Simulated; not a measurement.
One group Y is varied and pulled off as a radical: Y-Bi(OH)2. All species are isolated molecules in the gas phase. Each species was relaxed from one start; no search for lower structures was made at this level. In the def2 sets, heavy atoms carry core potentials. Strings in code marks are SMILES.

The HOMO–LUMO gap from two functionals at the same geometries (PBE0-D3(BJ)/def2-SVP), both: PBE-D3(BJ)/def2-TZVP and B3LYP-D3(BJ)/def2-TZVP. B3LYP has the VWN-RPA correlation part, as in Gaussian.

```csv
species,PBE-D3(BJ)/def2-TZVP (eV)
Y = tert-butyl (`C[C](C)(C)[Bi]([OH])[OH]`),3.93
Y = allyl (`[CH2]([Bi]([OH])[OH])C=C`),3.95
Y = phenyl,4.49
"Y = trifluoromethyl (`[OH][Bi]([OH])[C](F)(F)F` (H–O–Bi–O torsion 59°, O–Bi–O–H torsion -57°))",4.57
"Y = 2,2,2-trifluoroethyl",4.47
Y = cyclopentyl (`C1C[CH]([Bi]([OH])[OH])CC1`),4.37
```

Q: What does B3LYP-D3(BJ)/def2-TZVP give for each?

A: 
- Y = tert-butyl (`C[C](C)(C)[Bi]([OH])[OH]`): 5.30
- Y = allyl (`[CH2]([Bi]([OH])[OH])C=C`): 5.31
- Y = phenyl: 6.01
- Y = trifluoromethyl (`[OH][Bi]([OH])[C](F)(F)F` (H–O–Bi–O torsion 59°, O–Bi–O–H torsion -57°)): 6.25
- Y = 2,2,2-trifluoroethyl: 6.13
- Y = cyclopentyl (`C1C[CH]([Bi]([OH])[OH])CC1`): 5.82
Over these rows, drawn at random from the members with no instability flagged (it was tested for open shells, ions and some series alone), PBE minus B3LYP-D3(BJ): mean -1.51 eV, from -1.68 eV to -1.36 eV.
